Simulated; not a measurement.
Isolated molecules relaxed with PBE0-D4/def2-TZVP; ΔE leaves out vibrations. CBS: MP2 limit from def2 TZ/QZ plus the TZ coupled-cluster correction, frozen cores. This one scheme is used for every species, atoms too. Functionals use def2-TZVPP. No spin–orbit coupling; open shells (•) take unrestricted orbitals. Spin–orbit coupling would lower the free atoms: a little for C, Cl, O. Scalar relativity is left out up to krypton. Each species was taken in one conformer, which may not be the lowest.

`[OH][Zn][CH2]Cl` → C• + Cl• + 3 H• + O• + Zn (atom)  (atomization)

| level | ΔE (kJ/mol) |
| --- | --- |
| r2SCAN0-D4 | 2106.6 |
| PBE | 2179.9 |
| r2SCANh | 2134.4 |
| MP2/def2-QZVPP | 2196.3 |

(1) What does CCSD(T)/CBS give? (Best estimate.)

Largest T1 diagnostic among the species: 0.017.

Results:

(1) The calculation gave: +2147.3 kJ/mol. The listed levels differ from it by -40.7, 32.6, -12.9, 49.0 kJ/mol.

From BLYP to BHLYP (50 % exact exchange), in def2-TZVPP and without D4, ΔE moves by −75.8 kJ/mol: exact exchange takes away binding that semilocal exchange gives to molecules. At CCSD(T), def2-SVP lies −179.7 kJ/mol from the extrapolated value and def2-TZVPP −70.7 kJ/mol: correlation converges slowly with the basis, and small sets miss more of it in the bonded molecule than in its fragments. The D4 term adds +19.3 kJ/mol with B3LYP and +10.0 kJ/mol with PBE0; it sums over pairs of atoms, weighted by their polarisabilities, and B3LYP, whose exchange is more repulsive, gets the larger term.

B3LYP here is the variant with VWN-RPA as its local correlation; programs differ in this.

For atomizations the MP2-based limit and the directly extrapolated one differ by several kJ/mol either way, and by 10 to 25 for some Ge, Se and Sn compounds, so smaller differences from it don't rank the levels.

Wall-clock times of runs on species here (7 atoms): PBE0-D4/def2-TZVPP single point, 4.4 s; r2SCAN0-D4/def2-TZVPP single point, 7.5 s; PBE0-D4/def2-TZVP vibrational analysis, 2.5 min; PBE0-D4/def2-TZVP relaxation, 4.5 min. They ran on 2 threads of Arm Neoverse V2. The hosts were shared with other jobs. The program was a development build.
